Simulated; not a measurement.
Values are calculated unless marked as measured or tabulated.
O+, 7 electrons, occupied as [He] 2s2 2p1 3p2 (not the ground configuration). Code: a radial shooting solver on a logarithmic mesh with Libxc functionals. Model: non-relativistic Kohn-Sham, Wu-Cohen GGA, spin-polarised, spherical densities, point nucleus; open shells are filled with parallel spins first.

Normalised radial functions P(r) = r R(r), r in bohr:

r	1s up	2s up	2p up
0.01006	0.4002	0.1090	0.0019
0.01442	0.5540	0.1507	0.0039
0.0205	0.7503	0.2039	0.0077
0.02916	0.9957	0.2697	0.0151
0.04179	1.2907	0.3474	0.0295
0.05942	1.5961	0.4237	0.0558
0.08449	1.8635	0.4796	0.1026
0.1211	2.0086	0.4783	0.1842
0.1722	1.9288	0.3710	0.3106
0.2468	1.5722	0.1084	0.4949
0.3509	1.0307	-0.2933	0.7134
0.499	0.4979	-0.7387	0.9159
0.7153	0.1524	-1.0331	1.0053
1.017	0.0261	-0.9773	0.8827
1.458	0.0018	-0.6137	0.5688
2.073	0.0000	-0.2423	0.2514
2.947	0.0000	-0.0536	0.0683
4.224	0.0000	-0.0048	0.0086
6.007	0.0000	-0.0001	0.0004
8.541	0.0000	0.0000	0.0000

1s up: eigenvalue -565.44 eV, 0 radial nodes, <r> = 0.200 bohr, 90 % of the charge inside 0.358 bohr. 2s up: eigenvalue -61.716 eV, 1 radial node at r = 0.274 bohr, <r> = 0.985 bohr, 90 % of the charge inside 1.53 bohr. 2p up: eigenvalue -47.405 eV, 0 radial nodes, <r> = 0.930 bohr, 90 % of the charge inside 1.53 bohr.

Run time: the calculation behind this took 0.11 s (wall time) on one thread (processor not recorded).
